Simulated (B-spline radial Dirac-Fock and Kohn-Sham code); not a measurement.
**X-ray lines that fill the M4 vacancy in Mc**

System: the Mc atom in the configuration [Rn] 5f14 6d10 7s2 7p3 (predicted ground configuration).

Method: independent-particle radiative and Coulomb Auger rates from relativistic LDA hole-state orbitals, with Dirac-Fock energies. Computed with a radial atomic solver.

```tsv
line	multipole	energy (eV)	rate (s⁻¹)	share (%)
M4-N2	E1	4025.3	4.90e+13	4.21
M4-N3	E1	4907.7	2.98e+12	0.256
M4-N6	E1	5987.7	9.26e+14	79.5
M4-O2	E1	6358.0	1.28e+13	1.10
M4-O3	E1	6612.3	8.19e+11	0.0703
M4-P2	E1	–	2.99e+12	0.257
M4-O6	E1	7040.8	1.70e+14	14.6
```

The listed lines hold 99.9 % of the radiative rate. A dash stands for an energy that rests on an unreliable hole state. The radiative width is 0.767 eV in the length form and 0.773 eV in the velocity form; the two differ because the transition energies are not eigenvalue differences of the potential that gave the orbitals.
